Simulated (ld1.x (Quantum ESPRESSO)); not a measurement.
## Building the ultrasoft potential for Cm (Z = 96) (PBEsol, scalar-relativistic).

Cm, ultrasoft, made with ld1.x (Quantum ESPRESSO) 7.5 (PBEsol, scalar-relativistic). Core [Rn], reference 5f7 6d1 7s1 7p0 (charge +1). Waves: 7s (bound): rcut 2.55, rcutus 3.45 bohr; 7s channel at -0.15 Ry: rcut 2.55, rcutus 3.45 bohr; 7p (bound, empty): rcut 1.40, rcutus 1.65 bohr; 7p channel at 1.6 Ry: rcut 1.40, rcutus 1.65 bohr; 6d (bound): rcut 2.50, rcutus 3.35 bohr; 6d channel at 0.55 Ry: rcut 2.50, rcutus 3.35 bohr; 5f (bound): rcut 1.10, rcutus 1.25 bohr; 5f channel at -0.35 Ry: rcut 1.10, rcutus 1.25 bohr. Local part: all-electron potential smoothed inside 1.15 bohr (lloc = -2). Core correction: Bessel-smoothed model core, default radius (core density twice the valence density). Augmentation charge: built from norm-conserving waves at rcut, not smoothed further.

Poles of the logarithmic derivatives, all-electron (AE) and pseudo (PS). s: poles at 0.2, 4.8 (AE) and 0.2, 4.7 (PS) Ry. p: poles at -2.4, 1.3 (AE) and -2.4, 1.3 (PS) Ry. d: poles at -0.2, 3.2 (AE) and -1.3, -0.3, 1.5 (PS) Ry. f: poles at -1.0, 1.8 (AE) and -1.0, 1.8 (PS) Ry. Test radius 3.73 bohr.

* Ghost test: ghost state, extra bound levels that the all-electron valence spectrum of the same l lacks: p at -32.5 eV (s, d not tested); a true bound ghost makes a file unfit for plane-wave use (spherical-Bessel basis up to 400 Ry, 20 bohr box)
* Configuration tests: test run stopped at test 5 of 7 (negative rho), 1 before it not solved; not counted: 5f7 6d1 7s2 7p0 (pseudo-atom not self-consistent, printed error -85.6 eV)
* Lowest eigenvalue of the overlap operator: -0.69 (d channel); it is negative, so in a basis up to 400 Ry S is not positive definite and the file is unfit for use

Note: ghost state, extra bound levels that the all-electron valence spectrum of the same l lacks: p at -32.5 eV (s, d not tested). A true bound ghost makes a file unfit for plane-wave use. Its overlap operator is not positive definite in a basis up to 400 Ry (lowest eigenvalue s -0.32, d -0.69), so the file is unfit for use: the generalised eigenproblem breaks down once the basis is large enough, and its test numbers describe a broken file. The 7p radius (1.40 bohr) lies inside the outermost node of the all-electron wave (2.03 bohr), which a nodeless pseudo-wave cannot match soundly.

Timing: the calculation behind this took 3.3 s on one thread (processor not recorded).
